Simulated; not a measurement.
The numbers below are computed, except where a source is named.
The plutonium ion Pu+, 93 electrons, occupied as [Rn] 5f6 7s1.

Code: a radial shooting solver on a logarithmic mesh with Libxc functionals. Model: scalar-relativistic Kohn-Sham, BLYP, spin-unpolarised, spherical densities, point nucleus.

Energy parts (eV):
| part | energy |
|---|---|
| total | -804698.37 |
| kinetic | 956936.59 |
| electron-nucleus | -2046282.57 |
| Hartree | 298034.99 |
| exchange-correlation | -13387.37 |

Orbitals (lengths in bohr, moments of r in powers of bohr; r(90%) holds 90 % of the orbital's charge):
| orbital | occ. | eigenvalue (eV) | <r^2> | r(90%) |
|---|---|---|---|---|
| 1s | 2 | -122426.6 | 0.0002455 | 0.0245 |
| 2s | 2 | -23083.37 | 0.003659 | 0.0867 |
| 2p | 6 | -19012.50 | 0.003316 | 0.0851 |
| 3s | 2 | -5871.504 | 0.02345 | 0.210 |
| 3p | 6 | -4748.316 | 0.02540 | 0.221 |
| 3d | 10 | -3810.697 | 0.02119 | 0.208 |
| 4s | 2 | -1517.930 | 0.1078 | 0.442 |
| 4p | 6 | -1151.669 | 0.1267 | 0.482 |
| 4d | 10 | -795.6926 | 0.1378 | 0.512 |
| 4f | 14 | -422.3743 | 0.1354 | 0.526 |
| 5s | 2 | -343.3583 | 0.4560 | 0.901 |
| 5p | 6 | -228.9085 | 0.5831 | 1.02 |
| 5d | 10 | -111.8763 | 0.8081 | 1.23 |
| 5f | 6 | -7.9267 | 2.567 | 2.35 |
| 6s | 2 | -55.0672 | 2.241 | 2.01 |
| 6p | 6 | -28.4069 | 3.556 | 2.58 |
| 6d | 0 | -6.7627 | 11.36 | 4.84 |
| 7s | 1 | -8.9706 | 15.89 | 5.44 |
| 7p | 0 | -5.0793 | 29.67 | 7.45 |

The highest occupied level is 5f at -7.927 eV. The density falls to 0.001 e/bohr^3 at r = 4.58 bohr. For comparison, the ionisation energy in NIST's Atomic Spectra Database is 11.5 eV (semi-empirical). In exact Kohn-Sham theory the highest level is minus the ionisation energy, but local and semilocal functionals leave it too shallow, through self-interaction and a potential that decays too fast; potentials with the right tail come closer. Summed over all electrons, <r^2> = 74.29 bohr^2, which gives a Langevin (diamagnetic) susceptibility term of -58.8 x 10^-6 cm^3/mol.

Beside tabulated values, note that spin-unpolarised runs miss the spin-polarisation part of the exchange energy of open shells, and scalar-relativistic runs lack spin-orbit coupling.

Timing: the calculation behind this took 0.22 s of wall time on one thread (processor not recorded).
